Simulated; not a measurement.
Reactions of C₆H₁₀ (`C=CC(=C)CC`).

Isolated molecules relaxed with PBE0-D4/def2-TZVP; ΔE leaves out vibrations. CCSD(T)/CBS is the MP2 limit (def2-TZVPP, def2-QZVPP) plus CCSD(T) − MP2 in def2-TZVPP, frozen cores. This one scheme is used for every species. DFT in def2-TZVPP. For Se outer-core shells are correlated without core-valence functions, which leaves a few kJ/mol of doubt a bond. Scalar relativity is left out up to krypton. Each species was taken in one conformer, which may not be the lowest.

```tsv
reaction	CCSD(T)/CBS(def2) (eV)
`C=CC(=C)CC` + HCl → `C=CCl` + `C=CCC`	0.54
`C=CC(=C)CC` + H₂O → `C=CC(=C)O` + `CC`	?
`C=CC(=C)CC` → `C#CCCCC`	0.66
`C=CC(=C)CC` + `N=C[SeH]` → `C=C/N=C\[SeH]` + `C=CCC`	0.23
`C=CC(=C)CC` → `C1C[C@@H]2C[C@@H]2C1`	-0.31
`C=CC(=C)CC` + H–F → `C=CC(=C)CF` + CH₄	0.43
`C=CC(=C)CC` → `C1CC1C1CC1`	0.77
`C=CC(=C)CC` + NH₃ → `C=CC(=C)N` + `CC`	?
`C=CC(=C)CC` + `COB(N)O` → `COB(N)OC` + `C=CC(=C)C`	0.56
`C=CC(=C)CC` → `C=CCCC=C`	?
```

(1) Fill in the missing values. (An estimate is asked.)

Largest T1 diagnostic: 0.013, for `C=C/N=C\[SeH]`.

Results:

(1) Computed: `C=CC(=C)CC` + H₂O → `C=CC(=C)O` + `CC`: +0.30 eV; `C=CC(=C)CC` + NH₃ → `C=CC(=C)N` + `CC`: +0.16 eV; `C=CC(=C)CC` → `C=CCCC=C`: +0.25 eV.

Wall times of runs on species here: PBE0-D4/def2-TZVP vibrational analysis (18 runs), 0.8 s to 2.9 min each. They ran on 2 to 8 threads of various AMD EPYC, Arm Neoverse and Intel Xeon processors (where recorded), plus one NVIDIA H100 GPU for 5 of the runs. Some shared hosts and GPUs; development build.
